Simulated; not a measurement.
The same group exchange along the group O, S, Te.

Program: an electronic-structure code. Geometries: PBE0-D4/def2-TZVP. ΔE: electronic, gas phase. CCSD(T)/CBS is the MP2 limit (def2-TZVPP, def2-QZVPP) plus CCSD(T) − MP2 in def2-TZVPP, frozen cores. Elements past krypton have def2 core potentials. For Te outer-core shells are correlated without core-valence functions, which leaves a few kJ/mol of doubt a bond. Each species was taken in one conformer, which may not be the lowest.

Task: Order these by ΔE at CCSD(T)/CBS, lowest first. (Best estimate.)
A. `C[Te][SiH2][SiH3]` + `N[SiH2]F` → `C[Te][SiH](N)F` + `[SiH3][SiH3]`
B. `CS[SiH2][SiH3]` + `N[SiH2]F` → `CS[SiH](N)F` + `[SiH3][SiH3]`
C. `CO[SiH2][SiH3]` + `N[SiH2]F` → `CO[SiH](N)F` + `[SiH3][SiH3]`

Result: C (-36.0 kJ/mol), B (-10.3 kJ/mol), A (+11.6 kJ/mol).

Largest T1 diagnostic: 0.013, for `[SiH3][SiH3]`.

Wall times of runs on species here: CCSD(T)/def2-TZVPP single point (8 runs), 6.5 s to 5.2 min each. They ran on 2 to 4 threads of AMD EPYC 7R13 or Arm Neoverse V1 (where recorded), plus one NVIDIA H100 GPU for one of the runs. Some shared hosts and GPUs; development build.
